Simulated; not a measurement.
Values are calculated unless marked as measured or tabulated.
Fractional charge and spin in the 7s shell of einsteinium: the spin-up occupation runs from 0 to 1 and the spin-down occupation from 0 to 1; the fullest corner is Es, [Rn] 5f(up 5.5, down 5.5) 7s(up 1, down 1). Level of theory: scalar-relativistic Kohn-Sham, r2SCAN, spin-polarised, spherical densities, finite nucleus; meta-GGA in the generalised Kohn-Sham scheme; Fermi nuclear charge, rms radius of each element as measured or else 0.836 A^(1/3) + 0.57 fm (a radial shooting solver on a logarithmic mesh with Libxc functionals). Energy (eV) above the fullest corner. The planes named below are the two flat planes that join the four corners, with an edge along up + down = one added electron.

\begin{tabular}{lrrrrr}
down \ up & 0 & 0.25 & 0.5 & 0.75 & 1 \\ \hline
0 & 18.558 & 15.036 & 11.800 & 8.860 & 6.230 \\
0.25 & 15.036 & 11.916 & 9.077 & 6.527 & 4.279 \\
0.5 & 11.800 & 9.077 & 6.628 & 4.462 & 2.587 \\
0.75 & 8.860 & 6.527 & 4.462 & 2.669 & 1.158 \\
1 & 6.230 & 4.279 & 2.587 & 1.158 & 0.000 \\
\end{tabular}

Corners above the fullest one (they belong to Es+ and the next ion): (up 1, down 0) 6.230 eV, (up 0, down 1) 6.230 eV, (up 0, down 0) 18.558 eV. With half an added electron in each spin the energy lies 0.398 eV from the planes, and with half an added electron in spin up alone -0.594 eV. The planes are only a guide here: the flat-plane condition holds for ground states with one frontier orbital, while other shells are open and held unpolarised.

Timing: 15 timed runs behind this took 0.34 to 0.38 s of wall time each (median 0.36 s), on one thread (processor not recorded).
